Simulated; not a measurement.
Born–Oppenheimer molecular dynamics of C₃H₁₁NOSi (17 atoms, charge 0, multiplicity 1). It starts from a relaxed structure.

Theory: RKS BHLYP/STO-3G.

| Item | Value |
| --- | --- |
| ensemble | NVE (velocity Verlet) |
| time step | 0.5 fs |
| steps asked | 245 |
| starting velocities drawn for | 1000 K |
| seed | 706474 |

First frame:

```xyz
17
Properties=species:S:1:pos:R:3
C -1.498 -0.331 -0.450
C 0.028 -0.540 -0.292
Si 0.410 -1.689 1.149
C 0.782 0.817 -0.097
N 0.530 1.894 -1.111
O 0.407 1.321 1.205
H -1.738 0.232 -1.356
H -1.899 0.215 0.406
H -2.016 -1.290 -0.516
H 0.411 -0.993 -1.211
H 0.026 -3.022 0.793
H -0.317 -1.300 2.318
H 1.815 -1.672 1.424
H 1.873 0.617 -0.148
H -0.505 1.962 -1.234
H 0.872 1.531 -2.029
H 0.800 2.248 1.189
```

Q: How far do the bonds stretch over the last three quarters of this one trajectory? (Pairs bonded in most of those frames.)

A: 
| bond | mean (Å) | spread (Å) | shortest | longest |
| --- | --- | --- | --- | --- |
| C1–C2 | 1.551 | 0.028 | 1.50 | 1.61 |
| C1–H7 | 1.101 | 0.046 | 1.02 | 1.17 |
| C1–H8 | 1.096 | 0.030 | 1.05 | 1.14 |
| C1–H9 | 1.096 | 0.030 | 1.03 | 1.17 |
| C2–Si3 | 1.887 | 0.035 | 1.81 | 1.95 |
| C2–C4 | 1.580 | 0.045 | 1.48 | 1.66 |
| C2–H10 | 1.099 | 0.024 | 1.06 | 1.14 |
| Si3–H11 | 1.433 | 0.023 | 1.40 | 1.47 |
| Si3–H12 | 1.432 | 0.032 | 1.37 | 1.49 |
| Si3–H13 | 1.437 | 0.061 | 1.34 | 1.53 |
| C4–N5 | 1.517 | 0.037 | 1.44 | 1.59 |
| C4–O6 | 1.458 | 0.066 | 1.35 | 1.58 |
| C4–H14 | 1.118 | 0.047 | 1.03 | 1.19 |
| N5–H15 | 1.051 | 0.027 | 1.00 | 1.10 |
| N5–H16 | 1.048 | 0.021 | 1.00 | 1.09 |
| O6–H17 | 1.011 | 0.011 | 0.99 | 1.04 |

Mean temperature of the second half: 484 K. The conserved energy stayed within 0.75 meV per atom of its start (net change 0.32 meV per atom), so the integration is sound. Over the second half the temperature averaged 0.48 of the 1000 K drawn at the start: a run that starts near a minimum puts about half its kinetic energy into the potential. A run of 0.12 ps of so small a system gives no equilibrium averages. Limits of this set-up: minimal basis.

The run took 13 min on 1 thread of Arm Neoverse V1, on a shared host, peak memory 0.094 GiB.
